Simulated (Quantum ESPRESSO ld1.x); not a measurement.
Input file for ld1.x (Quantum ESPRESSO 7.5):

```
 &input
    atom='Np',
    iswitch=1,
    rel=2,
    dft='PZ',
    config='[Ar] 3d10 4s2 4p5',
    rel_dist='average',
    verbosity='high',
    lsmall=.true.,
    prefix='ld1',
    max_out_wfc=37,
    file_charge='ld1.rho',
 /
```

Command: `OMP_NUM_THREADS=1 ld1.x < ld1.in > ld1.out`

Output (excerpt):

```
     Program LD1 v.7.5 starts

     --------------------------- All-electron run ----------------------------

     dirac relativistic calculation

     atomic number is 93.00
     dft =PZ   lsd =0 sic =0 latt =0  beta=0.20 tr2=1.0E-14
     Exchange-correlation= PZ
                           (   1   1   0   0   0   0   0)
     mesh =2143 r(mesh) =  99.82319 a.u. xmin = -8.00 dx = 0.00800
     1 Ry =  13.60569312 eV, c = 137.03599908

     n l j   nl                  e(Ry)          e(Ha)          e(eV)
     Spin orbit split results
     1 0 0.5 1S 1( 2.00)   -8982.816007262   -4491.408003631-122217.4379751
     2 0 0.5 2S 1( 2.00)   -1883.911564320    -941.955782160 -25631.9226150
     2 1 0.5 2P 1( 2.00)   -1826.601105099    -913.300552549 -24852.1740941
     2 1 1.5 2P 1( 4.00)   -1529.127676072    -764.563838036 -20804.8419065
     3 0 0.5 3S 1( 2.00)    -649.859011361    -324.929505680  -8841.7822818
     3 1 0.5 3P 1( 2.00)    -624.715879444    -312.357939722  -8499.6925448
     3 1 1.5 3P 1( 4.00)    -553.450405585    -276.725202793  -7530.0763772
     3 2 1.5 3D 1( 4.00)    -515.241535155    -257.620767578  -7010.2182115
     3 2 2.5 3D 1( 6.00)    -500.659688761    -250.329844380  -6811.8220843
     4 0 0.5 4S 1( 2.00)    -312.030238695    -156.015119347  -4245.3876728
     4 1 0.5 4P 1( 1.67)    -300.900081766    -150.450040883  -4093.9541732
     4 1 1.5 4P 1( 3.33)    -276.588882291    -138.294441146  -3763.1834537
     Averaged results
     1 0     1S 1( 2.00)   -8982.816007262   -4491.408003631-122217.4379751
     2 0     2S 1( 2.00)   -1883.911564320    -941.955782160 -25631.9226150
     2 1     2P 1( 6.00)   -1628.285485748    -814.142742874 -22153.9526357
     3 0     3S 1( 2.00)    -649.859011361    -324.929505680  -8841.7822818
     3 1     3P 1( 6.00)    -577.205563538    -288.602781769  -7853.2817664
     3 2     3D 1(10.00)    -506.492427319    -253.246213659  -6891.1805352
     4 0     4S 1( 2.00)    -312.030238695    -156.015119347  -4245.3876728
     4 1     4P 1( 5.00)    -284.692615449    -142.346307725  -3873.4403602

     final scf error:  4.8E-16 reached in  19 iterations

     Etot =  -52310.088741 Ry,  -26155.044371 Ha, -711715.014649 eV

     Ekin =   65766.509134 Ry,   32883.254567 Ha,  894798.941043 eV
     Encl = -126555.117686 Ry,  -63277.558843 Ha,-1721870.094374 eV
     Eh   =    9154.403285 Ry,    4577.201642 Ha,  124552.001820 eV
     Exc  =    -675.883474 Ry,    -337.941737 Ha,   -9195.863137 eV

     normalization and overlap integrals

     s(1S/1S) =  1.000000  <r> =   0.0134  <r2> =    0.0003  r(max) =   0.0079
     LC norm =  0.86914480 + SC norm =  0.13085520 =  1.00000000
     s(2S/2S) =  1.000000  <r> =   0.0555  <r2> =    0.0037  r(max) =   0.0476
     LC norm =  0.96903877 + SC norm =  0.03096123 =  1.00000000
     s(2P/2P) =  1.000000  <r> =   0.0449  <r2> =    0.0026  r(max) =   0.0346
     LC norm =  0.96894041 + SC norm =  0.03105959 =  1.00000000
     s(2P/2P) =  1.000000  <r> =   0.0552  <r2> =    0.0037  r(max) =   0.0429
     LC norm =  0.97383662 + SC norm =  0.02616338 =  1.00000000
     s(3S/3S) =  1.000000  <r> =   0.1427  <r2> =    0.0234  r(max) =   0.1336
     LC norm =  0.98904466 + SC norm =  0.01095534 =  1.00000000
     s(3P/3P) =  1.000000  <r> =   0.1338  <r2> =    0.0210  r(max) =   0.1234
     LC norm =  0.98910820 + SC norm =  0.01089180 =  1.00000000
     s(3P/3P) =  1.000000  <r> =   0.1513  <r2> =    0.0266  r(max) =   0.1413
     LC norm =  0.99048806 + SC norm =  0.00951194 =  1.00000000
     s(3D/3D) =  1.000000  <r> =   0.1300  <r2> =    0.0197  r(max) =   0.1085
     LC norm =  0.99065121 + SC norm =  0.00934879 =  1.00000000
     s(3D/3D) =  1.000000  <r> =   0.1352  <r2> =    0.0212  r(max) =   0.1130
     LC norm =  0.99099206 + SC norm =  0.00900794 =  1.00000000
     s(4S/4S) =  1.000000  <r> =   0.2849  <r2> =    0.0916  r(max) =   0.2835
     LC norm =  0.99505722 + SC norm =  0.00494278 =  1.00000000
     s(4P/4P) =  1.000000  <r> =   0.2796  <r2> =    0.0890  r(max) =   0.2768
     LC norm =  0.99513647 + SC norm =  0.00486353 =  1.00000000
     s(4P/4P) =  1.000000  <r> =   0.3048  <r2> =    0.1054  r(max) =   0.3046
     LC norm =  0.99558474 + SC norm =  0.00441526 =  1.00000000

     LC charge = 34.30370058 + SC charge =  0.69629942 = 35.00000000

     ------------------------ End of All-electron run ------------------------
```

Run on one thread of a shared host, so times are rough (Intel(R) Xeon(R) Processor @ 2.60GHz): 0.38 s of CPU time, 1 s wall, 19 iterations on 2143 mesh points.
